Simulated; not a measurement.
The dubnium ion Db+, configuration [Rn] 5f14 6d2 7s2.

Method: scalar-relativistic Kohn-Sham, r2SCAN, spin-polarised, spherical densities, finite nucleus; open shells are filled with parallel spins first (spin-orbit coupling, left out, can overturn this in heavy ions); meta-GGA in the generalised Kohn-Sham scheme; Fermi nuclear charge, rms radius 5.96 fm (estimated from 0.836 A^(1/3) + 0.57 fm); computed with a radial shooting solver on a logarithmic mesh with Libxc functionals.

Energy parts (eV):
part                       energy
total                 -1073567.92
kinetic                1351364.16
electron-nucleus      -2798167.05
Hartree                 389642.79
exchange-correlation    -16407.83

Orbitals (lengths in bohr, moments of r in powers of bohr):
orbital  occ.  eigenvalue (eV)      <r>      <r^2>
1s up       1        -161804.0  0.01105  0.0001756
1s down     1        -161804.0  0.01105  0.0001756
2s up       1        -31982.49  0.04633   0.002574
2s down     1        -31982.43  0.04633   0.002574
2p up       3        -25064.62  0.04520   0.002515
2p down     3        -25064.57  0.04520   0.002515
3s up       1        -8430.956   0.1202    0.01659
3s down     1        -8430.959   0.1202    0.01659
3p up       3        -6560.327   0.1278    0.01900
3p down     3        -6560.328   0.1278    0.01900
3d up       5        -5260.168   0.1173    0.01608
3d down     5        -5260.143   0.1173    0.01608
4s up       1        -2327.677   0.2571    0.07460
4s down     1        -2327.646   0.2571    0.07460
4p up       3        -1719.069   0.2832    0.09102
4p down     3        -1719.048   0.2832    0.09102
4d up       5        -1221.149   0.2925    0.09830
4d down     5        -1221.119   0.2925    0.09830
4f up       7        -735.0147   0.2806    0.09110
4f down     7        -734.9848   0.2806    0.09109
5s up       1        -565.6363   0.5173     0.2990
5s down     1        -565.5356   0.5173     0.2991
5p up       3        -368.8604   0.5904     0.3910
5p down     3        -368.7884   0.5905     0.3911
5d up       5        -193.6163   0.6751     0.5171
5d down     5        -193.5677   0.6751     0.5170
5f up       7         -32.9326   0.8991     0.9665
5f down     7         -32.7006   0.8932     0.9510
6s up       1         -94.4451    1.116      1.391
6s down     1         -94.0155    1.110      1.377
6p up       3         -47.1667    1.414      2.252
6p down     3         -46.0379    1.401      2.208
6d up       2         -11.3086    2.254      5.926
6d down     0          -9.6532    2.300      6.229
7s up       1         -14.0585    2.863      9.178
7s down     1         -12.8366    2.975      9.927

The highest occupied level is 6d up at -11.309 eV. The density falls to 0.001 e/bohr^3 at r = 4.51 bohr. Spin moment in Bohr magnetons: 2. For comparison, the ionisation energy in NIST's Atomic Spectra Database is 14 eV (theoretical). In exact Kohn-Sham theory the highest level is minus the ionisation energy, but local and semilocal functionals leave it too shallow, through self-interaction and a potential that decays too fast; potentials with the right tail come closer. Summed over all electrons, <r^2> = 71.93 bohr^2, which gives a Langevin (diamagnetic) susceptibility term of -57 x 10^-6 cm^3/mol. The electron density at the nucleus is 2.136e+07 e/bohr^3 (large components only).

Cost: the calculation behind this needed 0.37 s on one thread (processor not recorded).
